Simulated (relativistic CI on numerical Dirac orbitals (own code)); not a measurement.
# Line list: Electric-dipole lines, Md LIII

These numbers are calculated, not measured: Dirac-Coulomb-Breit CI, orbitals from a KLI potential per configuration, model QED, unscaled Slater integrals (own radial code, finite nucleus).

Configurations in the expansion (outside the closed core [Ar] 3d10): 4s2 4p6 4d10 4f3, 4s2 4p6 4d9 4f4, 4s2 4p6 4d10 4f2 5s, 4s2 4p5 4d10 4f4, 4s2 4p6 4d10 4f2 5p, 4s2 4p6 4d10 4f 5s2, 4s 4p6 4d10 4f4, 4s2 4p6 4d9 4f3 5s, 4s2 4p6 4d10 4f 5s 5p, 4s2 4p6 4d10 4f2 5d, 4s2 4p6 4d9 4f2 5s2, 4s2 4p6 4d10 4f2 6s, 4s 4p6 4d10 4f2 5s2. Levels of other configurations are missing.

| λ vac (nm) | Lower | Upper | A (s⁻¹) | gf | Branching (%) |
| --- | --- | --- | --- | --- | --- |
| 3.0862 | 4s2 4p6 4d10 4f3 4I°_9/2 [1] | 4s2 4p6 4d9 4f4 2I_11/2 [180] | 2.49e+10 | 4.27e-02 | 83.2 |
| 3.1012 | 4s2 4p6 4d10 4f3 4I°_9/2 [1] | 4s2 4p6 4d9 4f4 4I_9/2 [163] | 1.26e+12 | 1.82e+00 | 99.6 |
| 3.1097 | 4s2 4p6 4d10 4f3 4I°_9/2 [1] | 4s2 4p6 4d9 4f4 4H_11/2 [157] | 1.39e+10 | 2.42e-02 | 56.6 |
| 3.1119 | 4s2 4p6 4d10 4f3 4I°_9/2 [1] | 4s2 4p6 4d9 4f4 4G_7/2 [155] | 1.12e+10 | 1.31e-02 | 32.2 |
| 3.1122 | 4s2 4p6 4d10 4f3 4I°_9/2 [1] | 4s2 4p6 4d9 4f4 4G_9/2 [153] | 4.11e+10 | 5.96e-02 | 81.9 |
| 3.1207 | 4s2 4p6 4d10 4f3 4I°_9/2 [1] | 4s2 4p6 4d9 4f4 4H_11/2 [147] | 1.05e+10 | 1.83e-02 | 81.6 |
| 3.1242 | 4s2 4p6 4d10 4f3 4I°_9/2 [1] | 4s2 4p6 4d9 4f4 4G_7/2 [144] | 7.37e+10 | 8.63e-02 | 95.3 |
| 3.1320 | 4s2 4p6 4d10 4f3 4I°_9/2 [1] | 4s2 4p6 4d9 4f4 4H_7/2 [142] | 6.78e+11 | 7.97e-01 | 93.1 |
| 3.1349 | 4s2 4p6 4d10 4f3 4I°_9/2 [1] | 4s2 4p6 4d9 4f4 4H_7/2 [140] | 2.57e+10 | 3.04e-02 | 63.4 |
| 3.1466 | 4s2 4p6 4d10 4f3 2D°_3/2 [2] | 4s2 4p6 4d9 4f4 4F_3/2 [189] | 4.60e+11 | 2.73e-01 | 69.7 |
| 3.1466 | 4s2 4p6 4d10 4f3 4I°_9/2 [1] | 4s2 4p6 4d9 4f4 2G_9/2 [132] | 3.94e+10 | 5.84e-02 | 93.6 |
| 3.1488 | 4s2 4p6 4d10 4f3 4I°_9/2 [1] | 4s2 4p6 4d9 4f4 4G_7/2 [131] | 2.87e+10 | 3.41e-02 | 70.7 |
| 3.1616 | 4s2 4p6 4d10 4f3 2D°_3/2 [2] | 4s2 4p6 4d9 4f4 2D_5/2 [175] | 9.31e+10 | 8.37e-02 | 92.1 |
| 3.1630 | 4s2 4p6 4d10 4f3 4I°_9/2 [1] | 4s2 4p6 4d9 4f4 4F_7/2 [125] | 3.46e+10 | 4.16e-02 | 88.1 |
| 3.1674 | 4s2 4p6 4d10 4f3 2D°_3/2 [2] | 4s2 4p6 4d9 4f4 4P_1/2 [169] | 1.27e+11 | 3.82e-02 | 97.5 |
| 3.1740 | 4s2 4p6 4d10 4f3 2D°_3/2 [2] | 4s2 4p6 4d9 4f4 4F_3/2 [161] | 2.22e+10 | 1.34e-02 | 55.6 |
| 3.1785 | 4s2 4p6 4d10 4f3 2D°_3/2 [2] | 4s2 4p6 4d9 4f4 2F_5/2 [159] | 1.82e+10 | 1.65e-02 | 54.2 |
| 3.1875 | 4s2 4p6 4d10 4f3 4I°_9/2 [1] | 4s2 4p6 4d9 4f4 2G_9/2 [116] | 1.19e+10 | 1.81e-02 | 87.9 |
| 3.1928 | 4s2 4p6 4d10 4f3 2D°_3/2 [2] | 4s2 4p6 4d9 4f4 4F_3/2 [148] | 6.91e+10 | 4.23e-02 | 65.9 |
| 3.1932 | 4s2 4p6 4d10 4f3 4G°_5/2 [3] | 4s2 4p6 4d9 4f4 4F_3/2 [189] | 1.90e+11 | 1.16e-01 | 28.8 |
| 3.2082 | 4s2 4p6 4d10 4f3 2D°_3/2 [2] | 4s2 4p6 4d9 4f4 4D_3/2 [137] | 1.88e+10 | 1.16e-02 | 44.5 |
| 3.2340 | 4s2 4p6 4d10 4f3 4I°_9/2 [1] | 4s2 4p6 4d9 4f4 4I_9/2 [106] | 8.48e+09 | 1.33e-02 | 89.6 |
| 3.2385 | 4s2 4p6 4d10 4f3 2D°_3/2 [2] | 4s2 4p6 4d9 4f4 4D_1/2 [122] | 3.71e+10 | 1.17e-02 | 90.5 |
| 3.2408 | 4s2 4p6 4d10 4f3 4G°_5/2 [3] | 4s2 4p6 4d9 4f4 4F_3/2 [148] | 3.01e+10 | 1.90e-02 | 28.7 |
| 3.2531 | 4s2 4p6 4d10 4f3 4G°_5/2 [3] | 4s2 4p6 4d9 4f4 4H_7/2 [142] | 4.75e+10 | 6.02e-02 | 6.5 |
| 3.2828 | 4s2 4p6 4d10 4f3 2D°_3/2 [2] | 4s2 4p6 4d9 4f4 2F_5/2 [113] | 1.27e+10 | 1.23e-02 | 52.0 |
| 3.3230 | 4s2 4p6 4d10 4f3 4G°_5/2 [3] | 4s2 4p6 4d9 4f4 2F_7/2 [114] | 1.15e+10 | 1.52e-02 | 59.9 |
| 3.3279 | 4s2 4p6 4d10 4f3 2G°_7/2 [9] | 4s2 4p6 4d9 4f4 4G_9/2 [195] | 2.57e+10 | 4.27e-02 | 57.6 |
| 3.3299 | 4s2 4p6 4d10 4f3 2G°_9/2 [5] | 4s2 4p6 4d9 4f4 4I_11/2 [162] | 7.70e+09 | 1.54e-02 | 45.6 |
| 3.3609 | 4s2 4p6 4d10 4f3 2L°_15/2 [10] | 4s2 4p6 4d9 4f4 4K_17/2 [192] | 1.35e+10 | 4.10e-02 | 89.3 |

Terms are leading LS components. Brackets give the number of a level in order of energy, since labels repeat. The list gives strong lines, with weight on those to low levels, without lines whose two gauges differ by over a factor of 2.5, among the lowest 200 of 2977 levels, so that lines to higher ones, which can be the strongest, are missing. Levels whose partners in the same complex of configurations lie outside the list can be far off, and so can their lines. Rates are taken at the computed energies, electric ones in the length gauge.

At this charge energies of transitions that change n are usually good to better than 1 %, and those within a shell (Δn = 0) to a few per cent.

LS names give the leading component of a level, which can be under half, so a name can repeat, a term be missing and a line seem to break the LS rules.

The run behind this needed 4.2 s of wall time on one thread (processor not recorded).
